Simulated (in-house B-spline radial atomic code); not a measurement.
**PBE excitations of neutral copernicium**

Method: PBE. Computed with a B-spline radial code for spherical atoms: linear response of the closed shell [Rn] 5f14 6d10 7s2 with the functional's adiabatic kernel; scalar-relativistic (spin-free one-electron X2C), finite nucleus, no spin-orbit coupling, no double excitations, S, P, D and F terms only; shells from n = 5 respond. Only terms of natural parity with L up to 3 were computed.

Spin-orbit coupling is strong here, so these LS terms don't match observed levels.

Command:
```bash
python run_td.py task.json out
```
Settings (radii: box in bohr, nucleus in fm):
```
Z                        112
electrons                112
configuration            [Rn] 5f14 6d10 7s2
hamiltonian              x2c
method                   pbe,pbe
box_radius               75
rms_radius               6.07159
intervals                75
```

Run time, properties included: 7.1 s on 1 thread of Arm Neoverse N1, on a shared host.

The lowest states, in the order of their Tamm-Dancoff energies; the method's threshold (minus the highest occupied level) is 8.061 eV. Labels give the largest channel, * marks a mixed state, and oscillator strengths are full-response dipole values. Semilocal kernels can invert the small singlet-triplet splittings of Rydberg terms. Energies in eV:

| state | full response | Tamm-Dancoff | oscillator strength |
| --- | --- | --- | --- |
| 6d → 7p 3P | ? | ? | - |
| 6d → 7p 3F | 6.870 | 6.894 | - |
| 6d → 7p 1F | ? | ? | - |
| 6d → 7p 1P | 7.411 | 7.445 | 0.112 |

Q: Where does 6d → 7p 1F lie?

A: At 7.133 eV in full response, 7.136 eV in Tamm-Dancoff.

Q: Where does 6d → 7p 3P lie?

A: At 6.666 eV in full response, 6.729 eV in Tamm-Dancoff.

Q: How large is the singlet-triplet splitting of 6d → 7p (F terms) in Tamm-Dancoff?

A: 0.242 eV, from the unrounded values.

Q: What polarisabilities and dispersion coefficient does the method give?

A: Dipole 28.92 bohr³, quadrupole 169.3 bohr⁵, C6 340.5 hartree·bohr⁶ for two such species. Recommended dipole value: 28 ± 2 bohr³ (Schwerdtfeger and Nagle, table of static dipole polarizabilities (2023 update)), which includes relativity and correlation.
